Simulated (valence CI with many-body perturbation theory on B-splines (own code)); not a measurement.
**Fr³⁷⁺: key properties**

Calculated by valence CI with perturbative core correlation (CI+MBPT): four valence electrons over a frozen Dirac-Fock core [Kr] 4d10, a basis of 7 s, 7 p, 7 d, 7 f, 4 g, 2 h functions for each j, with the one-electron correlation potential Σ1, the two-electron term Σ2, the three-electron term Σ3, Breit, model QED; selected CI, second order for the rest, scaled by the run's own slope (own B-spline code, finite nucleus).

No measured spectrum was set against this ion. As an estimate, large intervals hold to a few tenths of a per cent, small ones and those within an open d or f shell to about a per cent. Excitations out of the core, of the other parity, are not computed and may begin above about 222 eV (a cautious bound); beyond it only levels of the ground parity were kept, without lifetimes.

Levels are named by their leading jj configuration (3d3/2^4 stands for four electrons in 3d with j = 3/2), which in mixed levels can hold well under half, so a name can repeat and another be missing.

Rates and lifetimes use the calculated energies. Strong lines usually hold to 10 to 20 %, long lifetimes can be off by a factor of two.

What is the ground level?

(4f5/2^4) J=4, composition 56 % 4f4 5I + 32 % 4f4 3H + 5 % 4f4 1G, g = 0.715.

Name the longest-lived excited levels whose lifetime is computed, and their main decay.

(4f5/2^4) J=2 at 43005 cm⁻¹ lives 29.7 s, mostly by E2 to (4f5/2^4) J=4.

How well does LS coupling describe the low levels?

Among the lowest 20 levels the leading LS term, summed over configurations, holds 47 % on average. For single configurations the figures are 47 % in LS and 85 % in jj coupling. Terms mix most in the J = 4 level at 85643 cm⁻¹, where the leading one holds 26 %.

What is the ionisation energy?

1583.7 eV; NIST lists 1600 ± 80 eV (theoretical).

Cost: the calculation behind this took 3.6 min of wall time on one thread of Intel Xeon at 2.3 GHz. The host was shared, so the time is rough.
